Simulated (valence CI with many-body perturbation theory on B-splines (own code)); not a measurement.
## Fl⁹⁹⁺: calculated level list

Level of theory: valence CI with perturbative core correlation (CI+MBPT): five valence electrons over a frozen Dirac-Fock core [Ne], radial functions for each j: 11 s, 11 p, 10 d, 8 f, 5 g, 2 h, with the one-electron correlation potential Σ1, the two-electron term Σ2, the three-electron term Σ3, Breit, model QED; selected CI, second order for the rest, scaled by the run's own slope (own B-spline code, finite nucleus).

The last digits are not significant, and no measured levels were compared; by estimate large intervals hold to a few tenths of a per cent, small ones and those within an open d or f shell to about a per cent. Among the levels kept, up to 4000 cm⁻¹ of a level comes from second order outside the variational space, and about a tenth of that is noise between levels of different J, which matters for small intervals. The start configuration was taken from a lighter ion of the sequence.

Levels 136 to 180 of 194, with energies above the lowest level, (3s^2 3p1/2^2 3p3/2) J=3/2. "Leading %" is the weight of the configuration and term that name the level; weights of strongly mixed levels are sums over their largest components and can fall short. In the jj column 3d3/2^4 stands for four electrons in 3d with j = 3/2. Lifetimes count E1, E2, E3, M1 and M2 decay at the calculated energies, and are blank where another channel may lead or the interval is too uncertain; long ones can be off by a factor of two.

| No. | Configuration | Term | J | E (eV) | Leading % | g | Lifetime | Second component | Leading jj |
| --- | --- | --- | --- | --- | --- | --- | --- | --- | --- |
| 136 | 3s²3d³ | ²D | 3/2 | 7844.0 | 12 | 0.968 | 2.51 fs | 9 % 3s²3d³ ⁴F | 3s 3p1/2 3p3/2 3d3/2^2 (58 %) |
| 137 | 3s3p²3d² | ²P | 1/2 | 7855.2 | 38 | 1.151 | 2.24 fs | 21 % 3s3p²3d² ⁴D | 3s 3p1/2 3p3/2 3d3/2^2 (99 %) |
| 138 | 3s3p³3d | ⁶D° | 9/2 | 7867.0 | 46 | 1.341 | 24.0 fs | 25 % 3s3p³3d ⁴G° | 3s 3p1/2 3p3/2^2 3d5/2 (97 %) |
| 139 | 3s3p³3d | ⁴D° | 7/2 | 7874.2 | 46 | 1.355 | 20.6 fs | 25 % 3s3p³3d ⁶D° | 3s 3p1/2 3p3/2^2 3d5/2 (96 %) |
| 140 | 3s3p²3d² | ²F | 5/2 | 7878.2 | 30 | 0.961 | 1.60 fs | 17 % 3s3p²3d² ⁴G | 3s 3p1/2 3p3/2 3d3/2^2 (90 %) |
| 141 | 3s3p²3d² | ²D | 3/2 | 7882.3 | 15 | 0.901 | 1.90 fs | 11 % 3s3p²3d² ⁴F | 3s 3p1/2 3p3/2 3d3/2^2 (83 %) |
| 142 | 3s3p²3d² | ²P | 1/2 | 7888.2 | 32 | 1.052 | 1.73 fs | 22 % 3s3p²3d² ⁴D | 3s 3p1/2 3p3/2 3d3/2^2 (91 %) |
| 143 | 3s3p³3d | ⁴G° | 11/2 | 7907.1 | 98 | 1.233 | 30.5 fs |  | 3s 3p1/2 3p3/2^2 3d5/2 (98 %) |
| 144 | 3s3p³3d | ⁴F° | 9/2 | 7910.8 | 61 | 1.228 | 24.5 fs | 29 % 3s3p³3d ²G° | 3s 3p1/2 3p3/2^2 3d5/2 (97 %) |
| 145 | 3s3p³3d | ⁴D° | 1/2 | 7914.1 | 40 | 0.949 | 18.5 fs | 21 % 3s3p³3d ²P° | 3s 3p1/2 3p3/2^2 3d5/2 (91 %) |
| 146 | 3s3p³3d | ⁴D° | 5/2 | 7935.8 | 34 | 1.336 | 18.9 fs | 26 % 3s3p³3d ⁴P° | 3s 3p1/2 3p3/2^2 3d5/2 (92 %) |
| 147 | 3s3p³3d | ⁴D° | 3/2 | 7947.4 | 36 | 1.201 | 15.1 fs | 22 % 3s3p³3d ²D° | 3s 3p1/2 3p3/2^2 3d5/2 (96 %) |
| 148 | 3s3p³3d | ²S° | 1/2 | 7948.6 | 44 | 1.447 | 17.3 fs | 32 % 3s3p³3d ²P° | 3s 3p1/2 3p3/2^2 3d5/2 (96 %) |
| 149 | 3s3p³3d | ²F° | 7/2 | 7949.4 | 47 | 1.113 | 16.2 fs | 15 % 3s3p³3d ⁴D° | 3s 3p1/2 3p3/2^2 3d5/2 (84 %) |
| 150 | 3s3p³3d | ⁴D° | 5/2 | 7949.5 | 29 | 1.298 | 14.4 fs | 19 % 3s3p³3d ⁴P° | 3s 3p1/2 3p3/2^2 3d5/2 (87 %) |
| 151 | 3s²3p²4d | ²D | 5/2 | 7958.8 | 38 | 1.182 | 1.41 fs | 17 % 3s²3p²4d ²F | 3s^2 3p1/2^2 4d5/2 (100 %) |
| 152 | 3s3p³3d | ²P° | 3/2 | 7959.9 | 47 | 1.336 | 14.2 fs | 17 % 3s3p³3d ⁴S° | 3s 3p1/2 3p3/2^2 3d5/2 (84 %) |
| 153 | 3s3p³3d | ²G° | 9/2 | 7961.7 | 51 | 1.120 | 10.5 fs | 15 % 3s²3p3d² ⁴G° | 3s 3p1/2 3p3/2^2 3d5/2 (64 %) |
| 154 | 3s3p³3d | ⁴D° | 7/2 | 7964.5 | 19 | 1.209 | 10.8 fs | 11 % 3s3p³3d ²G° | 3s 3p1/2 3p3/2^2 3d5/2 (75 %) |
| 155 | 3s²3d³ | ²D | 3/2 | 7967.7 | 28 | 0.804 | 1.24 fs | 22 % 3s²3d³ ⁴F | 3s^2 3d3/2^3 (62 %) |
| 156 | 3s3p³3d | ⁴D° | 5/2 | 7969.0 | 27 | 1.181 | 8.43 fs | 21 % 3s3p³3d ²D° | 3s 3p1/2 3p3/2^2 3d5/2 (76 %) |
| 157 | 3s3p³3d | ²D° | 5/2 | 7985.7 | 40 | 1.196 | 18.2 fs | 23 % 3s3p³3d ⁴P° | 3s 3p1/2 3p3/2^2 3d5/2 (94 %) |
| 158 | 3s3p³3d | ⁴D° | 7/2 | 7990.0 | 37 | 1.194 | 4.12 fs | 18 % 3s3p³3d ²F° | 3s 3p1/2 3p3/2^2 3d5/2 (94 %) |
| 159 | 3s3p³3d | ²F° | 7/2 | 7993.5 | 42 | 1.191 | 9.26 fs | 17 % 3s3p³3d ⁴F° | 3s 3p1/2 3p3/2^2 3d5/2 (88 %) |
| 160 | 3s3p³3d | ²D° | 3/2 | 7995.3 | 23 | 1.079 | 17.0 fs | 12 % 3s3p³3d ²P° | 3s 3p1/2 3p3/2^2 3d5/2 (78 %) |
| 161 | 3s3p³3d | ²D° | 5/2 | 7999.5 | 30 | 1.062 | 9.69 fs | 25 % 3s3p³3d ²F° | 3s 3p1/2 3p3/2^2 3d5/2 (85 %) |
| 162 | 3s3p³3d | ²S° | 1/2 | 8006.5 | 22 | 1.182 | 11.4 fs | 19 % 3s3p³3d ⁴D° | 3s 3p1/2 3p3/2^2 3d5/2 (70 %) |
| 163 | 3s3p³3d | ²D° | 3/2 | 8017.5 | 32 | 1.107 | 6.57 fs | 22 % 3s3p³3d ²P° | 3s 3p1/2 3p3/2^2 3d5/2 (86 %) |
| 164 | 3s3p³3d | ²D° | 3/2 | 8026.3 | 22 | 1.191 | 5.44 fs | 12 % 3s3p³3d ²P° | 3s 3p1/2 3p3/2^2 3d5/2 (79 %) |
| 165 | 3s3p³3d | ⁴D° | 5/2 | 8026.8 | 13 | 1.116 | 4.74 fs | 12 % 3s3p³3d ²D° | 3s 3p1/2 3p3/2^2 3d5/2 (77 %) |
| 166 | 3s²3p3d² | ⁴G° | 9/2 | 8034.5 | 48 | 1.129 | 3.14 fs | 19 % 3s3p³3d ²G° | 3s^2 3p3/2 3d3/2 3d5/2 (71 %) |
| 167 | 3s²3p3d² | ²H° | 11/2 | 8037.9 | 74 | 1.102 | 6.22 fs | 23 % 3s²3p3d² ⁴G° | 3s^2 3p3/2 3d3/2 3d5/2 (97 %) |
| 168 | 3s²3p3d² | ⁴F° | 7/2 | 8049.8 | 27 | 1.189 | 2.49 fs | 16 % 3s3p³3d ²F° | 3s^2 3p3/2 3d3/2 3d5/2 (65 %) |
| 169 | 3s²3p3d² | ²G° | 7/2 | 8055.4 | 40 | 1.072 | 5.02 fs | 19 % 3s²3p3d² ⁴D° | 3s^2 3p3/2 3d3/2 3d5/2 (93 %) |
| 170 | 3s²3p3d² | ⁴D° | 5/2 | 8059.4 | 22 | 1.042 | 4.23 fs | 21 % 3s²3p3d² ²F° | 3s^2 3p3/2 3d3/2 3d5/2 (78 %) |
| 171 | 3s²3p3d² | ⁴P° | 5/2 | 8060.9 | 41 | 1.388 | 3.01 fs | 23 % 3s²3p3d² ⁴D° | 3s^2 3p3/2 3d3/2 3d5/2 (79 %) |
| 172 | 3s²3p3d² | ⁴D° | 3/2 | 8066.5 | 24 | 1.076 | 2.96 fs | 18 % 3s²3p3d² ²D° | 3s^2 3p3/2 3d3/2 3d5/2 (71 %) |
| 173 | 3s²3p²4f | ²F° | 5/2 | 8069.4 | 43 | 0.838 | 618 as | 29 % 3s²3p²4f ⁴G° | 3s^2 3p1/2^2 4f5/2 (100 %) |
| 174 | 3s²3p3d² | ²S° | 1/2 | 8076.2 | 23 | 1.514 | 2.45 fs | 18 % 3s²3p3d² ⁴P° | 3s^2 3p3/2 3d3/2 3d5/2 (63 %) |
| 175 | 3s²3p3d² | ²G° | 7/2 | 8088.1 | 32 | 1.085 | 3.08 fs | 16 % 3s²3p3d² ²F° | 3s^2 3p3/2 3d3/2 3d5/2 (80 %) |
| 176 | 3s²3p3d² | ²G° | 9/2 | 8090.7 | 61 | 1.063 | 3.66 fs | 17 % 3s²3p3d² ²H° | 3s^2 3p3/2 3d3/2 3d5/2 (86 %) |
| 177 | 3s²3p3d² | ⁴D° | 5/2 | 8097.9 | 32 | 1.167 | 2.84 fs | 19 % 3s²3p3d² ²D° | 3s^2 3p3/2 3d3/2 3d5/2 (72 %) |
| 178 | 3p³3d² | ⁴F° | 3/2 | 8098.0 | 9 | 0.807 | 70.0 fs | 9 % 3p³3d² ⁴D° | 3p1/2^2 3p3/2 3d3/2^2 (66 %) |
| 179 | 3s²3p3d² | ²D° | 3/2 | 8103.5 | 48 | 0.954 | 4.06 fs | 11 % 3s²3p3d² ⁴F° | 3s^2 3p3/2 3d3/2 3d5/2 (88 %) |
| 180 | 3s²3p3d² | ⁴S° | 3/2 | 8110.9 | 25 | 1.329 | 2.40 fs | 12 % 3s²3p3d² ²P° | 3s^2 3p3/2 3d3/2 3d5/2 (67 %) |

Where two levels of one J and parity lie close, their mixing, g and order are uncertain.

Run time: a run of the calculation behind this took 2.8 min (wall time) on one thread of Arm Neoverse V1. The host was shared, so the time is rough.
